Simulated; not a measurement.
Reaction (ligand exchange at a B–C bond): `BC(O)=[Se]` + `N[SiH2][TeH]` → `B[Te][SiH2]N` + `OC=[Se]`

Program: an electronic-structure code. Geometries: PBE0-D4/def2-TZVP. ΔE: electronic, gas phase. CCSD(T)/CBS is the MP2 limit (def2-TZVPP, def2-QZVPP) plus CCSD(T) − MP2 in def2-TZVPP, frozen cores. DFT in def2-TZVPP. B3LYP here is the variant with VWN-RPA as its local correlation; programs differ in this. def2 core potentials past Kr. For Se, Te outer-core shells are correlated without core-valence functions, which leaves a few kJ/mol of doubt a bond. Scalar relativity is left out up to krypton. One conformer a species, not always the lowest. Close contacts that the SMILES don't draw, and that count in the energies: Se···B 2.31 Å in `BC(O)=[Se]`.

Task: Is it downhill or uphill in electronic energy at CCSD(T)/CBS, and by how much? (An estimate is asked.)

Result: The calculation gave: Downhill: ΔE = -26.5 kJ/mol.

Task: What do these levels give: PBE-D4, revPBE-D4, BLYP-D4, r2SCAN-D4, PBE0-D4, B3LYP-D4, BHLYP-D4, ωB97X-V, ωB97M-V, MP2/def2-TZVPP, HF/def2-QZVPP, HF/CBS(def2)? (Best estimate.)

Result: Computed: PBE-D4 -8.9, revPBE-D4 -10.3, BLYP-D4 -17.8, r2SCAN-D4 -11.8, PBE0-D4 -11.9, B3LYP-D4 -19.2, BHLYP-D4 -24.4, ωB97X-V -19.0, ωB97M-V -14.7, MP2/def2-TZVPP -26.9, HF/def2-QZVPP -35.5, HF/CBS(def2) -35.5 kJ/mol.

Largest T1 diagnostic among the species: 0.019.

From BLYP to BHLYP (50 % exact exchange), in def2-TZVPP and without D4, ΔE moves by −5.7 kJ/mol. In def2-TZVPP, CCSD(T) changes the Hartree–Fock value by +9.2 kJ/mol (the triples alone add +0.5 kJ/mol) and MP2 changes it by +8.4 kJ/mol. Leaving LDA and LC-ωPBE aside and taking each functional with its dispersion term where it has one, the values spread over 15.5 kJ/mol, from BHLYP-D4 to PBE-D4. LDA lies +13.0 kJ/mol from PBE without D4.

Wall-clock times of runs on species here (5 to 10 atoms): revPBE-D4/def2-TZVPP single point (4 runs), 1.2 to 2.3 s each; LC-wPBE/def2-TZVPP single point (4 runs), 1.4 to 2.9 s each; B3LYP-D4/def2-TZVPP single point (4 runs), 1.9 to 4.4 s each; wB97X-V/def2-TZVPP single point (4 runs), 4.5 to 9 s each; MP2/def2-QZVPP single point (4 runs), 9 to 21 s each; PBE0-D4/def2-TZVP vibrational analysis (4 runs), 39 s to 2.3 min each. They ran on 2 to 4 threads of Arm Neoverse V1 or Arm Neoverse V2. The hosts were shared, and the program was a development build.
